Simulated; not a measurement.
Values are calculated unless marked as measured or tabulated.
Valence configurations of Cf (all share [Rn]). Level of theory: scalar-relativistic Kohn-Sham, PBE, spin-polarised, spherical densities, finite nucleus; open shells are filled with parallel spins first (spin-orbit coupling, left out, can overturn this in heavy ions); Fermi nuclear charge, rms radius 5.84 fm (estimated from 0.836 A^(1/3) + 0.57 fm) (a radial shooting solver on a logarithmic mesh with Libxc functionals). Energies are relative to 5f10 7s2; eigenvalues in eV for spin up.

| valence | E (eV) | moment (Bohr magnetons) | e(5f) | e(6d) | e(7p) | e(7s) |
|---|---|---|---|---|---|---|
| 5f10 7s2 | 0.000 | 4 | -5.060 | - | - | -4.054 |
| 5f9 7s2 7p1 | 4.494 | 6 | -12.218 | - | -2.171 | -6.299 |
| 5f10 7s1.5 7p0.5 | 1.393 | 5 | -5.928 | - | -1.479 | -4.804 |
| 5f9.5 6d0.5 7s2 | 1.283 | 5 | -7.308 | -1.575 | - | -4.544 |
| 5f10 7s1 7p1 | 2.658 | 6 | -6.670 | - | -1.891 | -5.416 |
| 5f9 6d1 7s2 | 3.157 | 6 | -9.496 | -2.167 | - | -4.922 |
| 5f7 6d3 7s2 | 16.563 | 10 | -18.324 | -4.318 | - | -5.951 |
| 5f10 6d0.5 7s1.5 | 1.355 | 5 | -4.861 | -1.033 | - | -4.223 |
| 5f10 6d2 | 5.704 | 6 | -4.520 | -1.115 | - | - |

NIST lists [Rn] 5f10 7s2 as the ground configuration; this level of theory agrees among the configurations tried. The energies are those of spherical high-spin densities, not of single terms. No valid solution was reached for [Rn] 5f11 7s1.

Timing: 10 timed runs behind this (1 unconverged or failed) lasted 0.46 to 4.4 s of wall time each (median 0.48 s), on one thread (processor not recorded).
